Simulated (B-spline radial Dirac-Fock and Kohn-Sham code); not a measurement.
Ds⁸⁸⁺: scattering cross sections and density moments

System: darmstadtium as Ds⁸⁸⁺ in the configuration [Ar] 3d4 (predicted ground configuration).

Model: Dirac-Fock densities. Program: a radial B-spline solver.

- Sum of ⟨r⟩: 1.647 bohr
- Sum of ⟨r²⟩: 0.1815 bohr²
- Sum of ⟨1/r⟩: 822.88 per bohr
- Langevin diamagnetic susceptibility: -0.144 × 10⁻⁶ cm³/mol
- Lamb shielding (α²/3)Σ⟨1/r⟩: 14610 ppm

Coherent scattering is the Thomson cross section weighted by f₀², without anomalous dispersion; incoherent scattering is Klein-Nishina weighted by S. The Lamb formula is the non-relativistic shielding expression. Electron correlation is left out. A dash stands where the photon energy is too low for the impulse approximation behind that column.

| hν (keV) | coherent (b) | incoherent (b) | incoherent per electron (b) |
| --- | --- | --- | --- |
| 1 | 321.9 | – | – |
| 5 | 318.8 | – | – |
| 8.0478 | 313.9 | – | – |
| 10 | 309.7 | – | – |
| 20 | 277.3 | – | – |
| 30 | 235.4 | – | – |
| 100 | 70.01 | 5.335 | 0.242 |
| 500 | 5.725 | 5.549 | 0.252 |

Values without a named source are computed, but for edge energies of neutral atoms, which are taken from tables.
